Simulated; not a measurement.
The inner images of a band of CH$_{4}$Cl$_{2}$Si (8 atoms, charge 0, multiplicity 1) are given out of order.

Computed with RKS PBE-D4/def2-SVP.

Initial state:

```xyz
8
Properties=species:S:1:pos:R:3
Si 0.077 0.017 0.220
H -0.231 -0.161 1.674
Cl 2.137 0.217 0.030
C -0.765 1.498 -0.545
H -1.866 1.385 -0.489
H -0.473 2.425 -0.010
H -0.473 1.598 -1.609
Cl -0.529 -1.707 -0.771
```

Final state:

```xyz
8
Properties=species:S:1:pos:R:3
Si -0.657 -0.112 0.437
H 1.106 -0.117 1.353
Cl 2.258 0.293 0.720
C -0.919 1.466 -0.589
H -2.000 1.553 -0.840
H -0.619 2.366 -0.014
H -0.358 1.432 -1.546
Cl -0.935 -1.608 -1.022
```

Q: Put them in order from the first end to the last, with their energies above the first end.
A.
```xyz
8
Properties=species:S:1:pos:R:3
Si -0.360 -0.066 0.365
H 0.723 -0.178 1.477
Cl 2.116 0.325 0.466
C -0.889 1.481 -0.565
H -1.976 1.506 -0.785
H -0.602 2.387 0.000
H -0.343 1.465 -1.532
Cl -0.793 -1.647 -0.926
```
B.
```xyz
8
Properties=species:S:1:pos:R:3
Si 0.051 0.018 0.255
H -0.025 -0.235 1.724
Cl 2.105 0.282 0.032
C -0.793 1.491 -0.536
H -1.891 1.388 -0.653
H -0.564 2.435 -0.006
H -0.351 1.549 -1.552
Cl -0.656 -1.655 -0.764
```
C.
```xyz
8
Properties=species:S:1:pos:R:3
Si -0.562 -0.097 0.427
H 0.935 -0.123 1.356
Cl 2.144 0.293 0.607
C -0.894 1.474 -0.577
H -1.980 1.534 -0.804
H -0.602 2.374 0.001
H -0.344 1.458 -1.539
Cl -0.820 -1.640 -0.973
```
D.
```xyz
8
Properties=species:S:1:pos:R:3
Si -0.158 -0.029 0.299
H 0.514 -0.229 1.604
Cl 2.080 0.340 0.328
C -0.879 1.482 -0.553
H -1.967 1.482 -0.767
H -0.598 2.400 -0.006
H -0.343 1.473 -1.529
Cl -0.772 -1.644 -0.876
```
E.
```xyz
8
Properties=species:S:1:pos:R:3
Si -0.014 0.002 0.267
H 0.254 -0.260 1.700
Cl 2.077 0.332 0.174
C -0.843 1.482 -0.544
H -1.937 1.445 -0.732
H -0.583 2.419 -0.018
H -0.340 1.492 -1.536
Cl -0.738 -1.638 -0.811
```

A: B (+0.07 eV), E (+0.49 eV), D (+1.46 eV), A (+2.42 eV), C (+2.68 eV).

The run took 58 s on 2 threads of Arm Neoverse V2 (shared host), peak memory 0.13 GiB.
